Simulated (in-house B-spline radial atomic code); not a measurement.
Ionisation energies with and without relativity, with size and susceptibility from the Dirac run. Dirac energy differences include first-order Breit, QED and recoil terms. NIST's values go from ground level to ground level; the uncertainty of those that are theory runs from under 0.1 % in few-electron ions to several per cent in heavy many-electron ones. Computed with an all-electron radial atomic-structure program (B-spline basis): non-relativistic Hartree-Fock and Dirac-Hartree-Fock, averages of the configuration (point nuclei without relativity, finite nuclei with it).

| ion | configuration | configuration after | ionisation non-relativistic (eV) | ionisation Dirac Breit and QED (eV) | tabulated value (eV) | radius at density 0.001 (bohr) | diamagnetic susceptibility (10⁻⁶ cm³/mol) |
| --- | --- | --- | --- | --- | --- | --- | --- |
| N3+ | [He] 2s2 | [He] 2s1 | 74.98 | 75.02 | 77.4735 | 2.421 | -2.4047 |
| Ga3+ | [Ar] 3d10 | [Ar] 3d9 | 61.42 | 60.94 | 63.241 | 2.511 | -9.7039 |
| Se3+ | [Ar] 3d10 4s2 4p1 | [Ar] 3d10 4s2 | 41.72 | 41.81 | 42.947 | 3.303 | -14.768 |
| Pd3+ | [Kr] 4d7 | [Kr] 4d6 | 48.32 | 47.68 | 46 | 3.096 | -20.679 |
| Hf3+ | [Xe] 4f14 5d1 | [Xe] 4f14 | ? | ? | ? | ? | ? |
| W3+ | [Xe] 4f14 5d3 | [Xe] 4f14 5d2 | 37.14 | 36.00 | 38.2 | 3.415 | -28.32 |
| Cm3+ | [Rn] 5f7 | [Rn] 5f6 | ? | ? | ? | ? | ? |
| Bk3+ | [Rn] 5f8 | [Rn] 5f7 | 44.94 | 36.25 | 36 | 3.403 | -39.245 |

Problem. Fill in the row of Hf3+.

Solution. ionisation non-relativistic (eV): 32.98; ionisation Dirac Breit and QED (eV): 31.97; tabulated value (eV): 33.37; radius at density 0.001 (bohr): 3.282; diamagnetic susceptibility (10⁻⁶ cm³/mol): -26.502.

Problem. Fill in the row of Cm3+.

Solution. ionisation non-relativistic (eV): 43.35; ionisation Dirac Breit and QED (eV): 35.05; tabulated value (eV): 37.7; radius at density 0.001 (bohr): 3.44; diamagnetic susceptibility (10⁻⁶ cm³/mol): -39.691.

Run times: 32 timed runs behind this took 0.02 to 2.3 s of wall time each (median 0.28 s), on one thread (processor not recorded).
